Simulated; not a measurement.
# Molecular dynamics of AlBH₅NS

input.yaml

```yaml
crystal:
  periodic: [false, false, false]
  atoms:
    - { symbol: B, position_ang: [-1.728591, 0.839356, -0.083323] }
    - { symbol: S, position_ang: [-1.359427, -0.183368, 1.383083] }
    - { symbol: Al, position_ang: [0.747232, -0.639167, 0.937001] }
    - { symbol: "N", position_ang: [1.360068, -0.452922, -0.716424] }
    - { symbol: H, position_ang: [-1.515533, 2.025514, -0.053563] }
    - { symbol: H, position_ang: [-2.218934, 0.338187, -1.065029] }
    - { symbol: H, position_ang: [1.671363, -1.133049, 2.108367] }
    - { symbol: H, position_ang: [2.332208, -0.579638, -0.984958] }
    - { symbol: H, position_ang: [0.800015, -0.261214, -1.542254] }
basis:
  gaussian: { orbitals: def2-SVP }
hamiltonian:
  xc: b3lyp
md:
  timestep: 0.5
  n_steps: 200
  ensemble: nve
  temperature: 100.0
  initial_velocities: maxwell_boltzmann
  seed: 2986
```

Run as:

```bash
$ dft run input.yaml --threads 2 --pin off --max-ram 3072MiB --backend cpu --events-out ev --progress --plain --runs-dir out
```

It starts at the highest image of a converged band. Of that band: A structure lower than the last end lies on the path between it and the top, so the climb from that side starts below the end, which may itself be a saddle point or a shallow side well. A vibrational analysis at the climbing image gives one clearly imaginary mode, 348i cm⁻¹: a first-order saddle point.

Output, in part (one step line in 3, the closing report, with atoms numbered from 0):

```
md step     0: t =     0.00 fs  T =   100.0 K  F+E_penalty+E_count = -19675.90142230 eV  E_kin = 0.090482 eV  conserved = -19675.81094030 eV  (26 SCF iters)
md step     3: t =     1.50 fs  T =    88.6 K  F+E_penalty+E_count = -19675.89085612 eV  E_kin = 0.080138 eV  conserved = -19675.81071846 eV  (24 SCF iters)
md step     6: t =     3.00 fs  T =    79.3 K  F+E_penalty+E_count = -19675.88241687 eV  E_kin = 0.071747 eV  conserved = -19675.81066937 eV  (24 SCF iters)
md step     9: t =     4.50 fs  T =    78.8 K  F+E_penalty+E_count = -19675.88217099 eV  E_kin = 0.071298 eV  conserved = -19675.81087324 eV  (24 SCF iters)
md step    12: t =     6.00 fs  T =    65.3 K  F+E_penalty+E_count = -19675.86979527 eV  E_kin = 0.059089 eV  conserved = -19675.81070609 eV  (25 SCF iters)
md step    15: t =     7.50 fs  T =    56.8 K  F+E_penalty+E_count = -19675.86203936 eV  E_kin = 0.051368 eV  conserved = -19675.81067171 eV  (25 SCF iters)
md step    18: t =     9.00 fs  T =    56.5 K  F+E_penalty+E_count = -19675.86203215 eV  E_kin = 0.051150 eV  conserved = -19675.81088245 eV  (23 SCF iters)
md step    21: t =    10.50 fs  T =    42.6 K  F+E_penalty+E_count = -19675.84922556 eV  E_kin = 0.038542 eV  conserved = -19675.81068385 eV  (27 SCF iters)
md step    24: t =    12.00 fs  T =    36.6 K  F+E_penalty+E_count = -19675.84377040 eV  E_kin = 0.033131 eV  conserved = -19675.81063941 eV  (24 SCF iters)
md step    27: t =    13.50 fs  T =    44.0 K  F+E_penalty+E_count = -19675.85062523 eV  E_kin = 0.039768 eV  conserved = -19675.81085729 eV  (25 SCF iters)
md step    30: t =    15.00 fs  T =    40.5 K  F+E_penalty+E_count = -19675.84738028 eV  E_kin = 0.036667 eV  conserved = -19675.81071350 eV  (25 SCF iters)
md step    33: t =    16.50 fs  T =    41.9 K  F+E_penalty+E_count = -19675.84854554 eV  E_kin = 0.037896 eV  conserved = -19675.81064924 eV  (24 SCF iters)
md step    36: t =    18.00 fs  T =    54.0 K  F+E_penalty+E_count = -19675.85978219 eV  E_kin = 0.048891 eV  conserved = -19675.81089122 eV  (25 SCF iters)
md step    39: t =    19.50 fs  T =    50.7 K  F+E_penalty+E_count = -19675.85660000 eV  E_kin = 0.045862 eV  conserved = -19675.81073769 eV  (25 SCF iters)
md step    42: t =    21.00 fs  T =    48.1 K  F+E_penalty+E_count = -19675.85412579 eV  E_kin = 0.043485 eV  conserved = -19675.81064125 eV  (24 SCF iters)
md step    45: t =    22.50 fs  T =    57.3 K  F+E_penalty+E_count = -19675.86271376 eV  E_kin = 0.051861 eV  conserved = -19675.81085285 eV  (25 SCF iters)
md step    48: t =    24.00 fs  T =    55.4 K  F+E_penalty+E_count = -19675.86086328 eV  E_kin = 0.050108 eV  conserved = -19675.81075550 eV  (25 SCF iters)
md step    51: t =    25.50 fs  T =    52.9 K  F+E_penalty+E_count = -19675.85851137 eV  E_kin = 0.047856 eV  conserved = -19675.81065559 eV  (25 SCF iters)
md step    54: t =    27.00 fs  T =    59.9 K  F+E_penalty+E_count = -19675.86504937 eV  E_kin = 0.054174 eV  conserved = -19675.81087539 eV  (25 SCF iters)
md step    57: t =    28.50 fs  T =    53.6 K  F+E_penalty+E_count = -19675.85919467 eV  E_kin = 0.048470 eV  conserved = -19675.81072450 eV  (25 SCF iters)
md step    60: t =    30.00 fs  T =    50.6 K  F+E_penalty+E_count = -19675.85641305 eV  E_kin = 0.045803 eV  conserved = -19675.81061052 eV  (24 SCF iters)
md step    63: t =    31.50 fs  T =    63.7 K  F+E_penalty+E_count = -19675.86848164 eV  E_kin = 0.057624 eV  conserved = -19675.81085737 eV  (25 SCF iters)
md step    66: t =    33.00 fs  T =    65.1 K  F+E_penalty+E_count = -19675.86966503 eV  E_kin = 0.058877 eV  conserved = -19675.81078812 eV  (25 SCF iters)
md step    69: t =    34.50 fs  T =    62.3 K  F+E_penalty+E_count = -19675.86697904 eV  E_kin = 0.056350 eV  conserved = -19675.81062859 eV  (25 SCF iters)
md step    72: t =    36.00 fs  T =    72.5 K  F+E_penalty+E_count = -19675.87641080 eV  E_kin = 0.065567 eV  conserved = -19675.81084358 eV  (25 SCF iters)
md step    75: t =    37.50 fs  T =    73.1 K  F+E_penalty+E_count = -19675.87688140 eV  E_kin = 0.066113 eV  conserved = -19675.81076823 eV  (25 SCF iters)
md step    78: t =    39.00 fs  T =    71.7 K  F+E_penalty+E_count = -19675.87552763 eV  E_kin = 0.064898 eV  conserved = -19675.81062947 eV  (25 SCF iters)
md step    81: t =    40.50 fs  T =    83.2 K  F+E_penalty+E_count = -19675.88613563 eV  E_kin = 0.075285 eV  conserved = -19675.81085101 eV  (25 SCF iters)
md step    84: t =    42.00 fs  T =    83.0 K  F+E_penalty+E_count = -19675.88592887 eV  E_kin = 0.075116 eV  conserved = -19675.81081297 eV  (26 SCF iters)
md step    87: t =    43.50 fs  T =    75.5 K  F+E_penalty+E_count = -19675.87892978 eV  E_kin = 0.068293 eV  conserved = -19675.81063704 eV  (25 SCF iters)
md step    90: t =    45.00 fs  T =    79.2 K  F+E_penalty+E_count = -19675.88254140 eV  E_kin = 0.071696 eV  conserved = -19675.81084562 eV  (26 SCF iters)
md step    93: t =    46.50 fs  T =    72.8 K  F+E_penalty+E_count = -19675.87666663 eV  E_kin = 0.065888 eV  conserved = -19675.81077834 eV  (25 SCF iters)
md step    96: t =    48.00 fs  T =    64.1 K  F+E_penalty+E_count = -19675.86856536 eV  E_kin = 0.057972 eV  conserved = -19675.81059348 eV  (25 SCF iters)
md step    99: t =    49.50 fs  T =    73.1 K  F+E_penalty+E_count = -19675.87698977 eV  E_kin = 0.066167 eV  conserved = -19675.81082241 eV  (25 SCF iters)
md step   102: t =    51.00 fs  T =    74.8 K  F+E_penalty+E_count = -19675.87849765 eV  E_kin = 0.067688 eV  conserved = -19675.81080934 eV  (25 SCF iters)
md step   105: t =    52.50 fs  T =    70.5 K  F+E_penalty+E_count = -19675.87439338 eV  E_kin = 0.063789 eV  conserved = -19675.81060392 eV  (25 SCF iters)
md step   108: t =    54.00 fs  T =    82.7 K  F+E_penalty+E_count = -19675.88561425 eV  E_kin = 0.074816 eV  conserved = -19675.81079853 eV  (25 SCF iters)
md step   111: t =    55.50 fs  T =    91.5 K  F+E_penalty+E_count = -19675.89359764 eV  E_kin = 0.082819 eV  conserved = -19675.81077913 eV  (25 SCF iters)
md step   114: t =    57.00 fs  T =    99.0 K  F+E_penalty+E_count = -19675.90021423 eV  E_kin = 0.089606 eV  conserved = -19675.81060827 eV  (25 SCF iters)
md step   117: t =    58.50 fs  T =   122.9 K  F+E_penalty+E_count = -19675.92201739 eV  E_kin = 0.111189 eV  conserved = -19675.81082822 eV  (25 SCF iters)
md step   120: t =    60.00 fs  T =   138.5 K  F+E_penalty+E_count = -19675.93614275 eV  E_kin = 0.125313 eV  conserved = -19675.81083007 eV  (25 SCF iters)
md step   123: t =    61.50 fs  T =   145.6 K  F+E_penalty+E_count = -19675.94232259 eV  E_kin = 0.131711 eV  conserved = -19675.81061204 eV  (24 SCF iters)
md step   126: t =    63.00 fs  T =   167.9 K  F+E_penalty+E_count = -19675.96274206 eV  E_kin = 0.151938 eV  conserved = -19675.81080419 eV  (25 SCF iters)
md step   129: t =    64.50 fs  T =   185.1 K  F+E_penalty+E_count = -19675.97835247 eV  E_kin = 0.167512 eV  conserved = -19675.81084023 eV  (26 SCF iters)
md step   132: t =    66.00 fs  T =   193.1 K  F+E_penalty+E_count = -19675.98536633 eV  E_kin = 0.174722 eV  conserved = -19675.81064474 eV  (28 SCF iters)
md step   135: t =    67.50 fs  T =   212.7 K  F+E_penalty+E_count = -19676.00331117 eV  E_kin = 0.192485 eV  conserved = -19675.81082659 eV  (26 SCF iters)
md step   138: t =    69.00 fs  T =   225.3 K  F+E_penalty+E_count = -19676.01472583 eV  E_kin = 0.203886 eV  conserved = -19675.81083996 eV  (25 SCF iters)
md step   141: t =    70.50 fs  T =   230.6 K  F+E_penalty+E_count = -19676.01922522 eV  E_kin = 0.208612 eV  conserved = -19675.81061362 eV  (24 SCF iters)
md step   144: t =    72.00 fs  T =   252.9 K  F+E_penalty+E_count = -19676.03964559 eV  E_kin = 0.228849 eV  conserved = -19675.81079653 eV  (25 SCF iters)
md step   147: t =    73.50 fs  T =   272.0 K  F+E_penalty+E_count = -19676.05691606 eV  E_kin = 0.246073 eV  conserved = -19675.81084281 eV  (29 SCF iters)
md step   150: t =    75.00 fs  T =   281.3 K  F+E_penalty+E_count = -19676.06517304 eV  E_kin = 0.254544 eV  conserved = -19675.81062934 eV  (25 SCF iters)
md step   153: t =    76.50 fs  T =   303.0 K  F+E_penalty+E_count = -19676.08499867 eV  E_kin = 0.274184 eV  conserved = -19675.81081423 eV  (30 SCF iters)
md step   156: t =    78.00 fs  T =   318.1 K  F+E_penalty+E_count = -19676.09863769 eV  E_kin = 0.287784 eV  conserved = -19675.81085366 eV  (30 SCF iters)
md step   159: t =    79.50 fs  T =   323.9 K  F+E_penalty+E_count = -19676.10365732 eV  E_kin = 0.293043 eV  conserved = -19675.81061407 eV  (24 SCF iters)
md step   162: t =    81.00 fs  T =   347.9 K  F+E_penalty+E_count = -19676.12555199 eV  E_kin = 0.314773 eV  conserved = -19675.81077910 eV  (25 SCF iters)
md step   165: t =    82.50 fs  T =   372.4 K  F+E_penalty+E_count = -19676.14786747 eV  E_kin = 0.336996 eV  conserved = -19675.81087113 eV  (30 SCF iters)
md step   168: t =    84.00 fs  T =   386.2 K  F+E_penalty+E_count = -19676.16009045 eV  E_kin = 0.349424 eV  conserved = -19675.81066615 eV  (25 SCF iters)
md step   171: t =    85.50 fs  T =   409.3 K  F+E_penalty+E_count = -19676.18114371 eV  E_kin = 0.370319 eV  conserved = -19675.81082462 eV  (30 SCF iters)
md step   174: t =    87.00 fs  T =   424.4 K  F+E_penalty+E_count = -19676.19490845 eV  E_kin = 0.384029 eV  conserved = -19675.81087907 eV  (27 SCF iters)
md step   177: t =    88.50 fs  T =   426.4 K  F+E_penalty+E_count = -19676.19643163 eV  E_kin = 0.385784 eV  conserved = -19675.81064735 eV  (25 SCF iters)
md step   180: t =    90.00 fs  T =   440.4 K  F+E_penalty+E_count = -19676.20934685 eV  E_kin = 0.398523 eV  conserved = -19675.81082380 eV  (24 SCF iters)
md step   183: t =    91.50 fs  T =   447.9 K  F+E_penalty+E_count = -19676.21617721 eV  E_kin = 0.405251 eV  conserved = -19675.81092605 eV  (29 SCF iters)
md step   186: t =    93.00 fs  T =   438.3 K  F+E_penalty+E_count = -19676.20727948 eV  E_kin = 0.396605 eV  conserved = -19675.81067461 eV  (25 SCF iters)
md step   189: t =    94.50 fs  T =   439.7 K  F+E_penalty+E_count = -19676.20869140 eV  E_kin = 0.397888 eV  conserved = -19675.81080337 eV  (25 SCF iters)
md step   192: t =    96.00 fs  T =   439.2 K  F+E_penalty+E_count = -19676.20825098 eV  E_kin = 0.397362 eV  conserved = -19675.81088917 eV  (25 SCF iters)
md step   195: t =    97.50 fs  T =   426.8 K  F+E_penalty+E_count = -19676.19687364 eV  E_kin = 0.386216 eV  conserved = -19675.81065750 eV  (25 SCF iters)
md step   198: t =    99.00 fs  T =   426.5 K  F+E_penalty+E_count = -19676.19667635 eV  E_kin = 0.385879 eV  conserved = -19675.81079700 eV  (25 SCF iters)
md step   200: t =   100.00 fs  T =   425.9 K  F+E_penalty+E_count = -19676.19631026 eV  E_kin = 0.385390 eV  conserved = -19675.81092051 eV  (26 SCF iters)
Total energy: -19676.19657903 eV, -723.0868872745 hartree
Atom 0 at    -1.781554     0.774412    -0.081580 Å, force    -0.019321     0.352196     0.126292 eV/Å
Atom 1 at    -1.339933    -0.098261     1.412387 Å, force    -0.159708    -0.388181     0.263502 eV/Å
Atom 2 at     0.722339    -0.707245     0.898597 Å, force     0.344614     0.149959     0.073680 eV/Å
Atom 3 at     1.403794    -0.428568    -0.702402 Å, force     0.058513    -0.179696    -0.354232 eV/Å
Atom 4 at    -2.950678     0.858210    -0.347185 Å, force    -0.015210     0.075501    -0.049000 eV/Å
Atom 5 at    -0.927834     1.348420    -0.702569 Å, force    -0.041926    -0.118834    -0.324547 eV/Å
Atom 6 at     1.713378    -1.413989     1.891100 Å, force    -0.135899    -0.080089     0.204597 eV/Å
Atom 7 at     2.276072    -0.886244    -0.964026 Å, force     0.001941     0.131715     0.029941 eV/Å
Atom 8 at     0.964881    -0.043159    -1.532347 Å, force    -0.033003     0.057429     0.029767 eV/Å
Dipole moment:     0.281585    -0.082746    -0.302603 e Å
```

All steps were run. The conserved energy stayed within 0.039 meV per atom of its start (net change 0.0021 meV per atom), so the integration is sound. The kinetic energy rose, since the run started high on the potential surface and went downhill. A run of 0.1 ps of so small a system gives no equilibrium averages. The orbitals stay closed-shell, which can raise the energy where a bond breaks towards radicals; this wasn't checked here.

The same pairs are bonded in the first frame and the last. Pairs count as bonded within 1.25 times the sum of covalent radii (0.12 Å more for H–H).

Last frame:

```xyz
9
Properties=species:S:1:pos:R:3
B -1.782 0.774 -0.082
S -1.340 -0.098 1.412
Al 0.722 -0.707 0.899
N 1.404 -0.429 -0.702
H -2.951 0.858 -0.347
H -0.928 1.348 -0.703
H 1.713 -1.414 1.891
H 2.276 -0.886 -0.964
H 0.965 -0.043 -1.532
```

Time of the run: 8.5 min on 2 threads of Intel(R) Xeon(R) Platinum 8259CL CPU @ 2.50GHz (Skylake/Cascade Lake), on a shared host, peak memory 0.2 GiB.
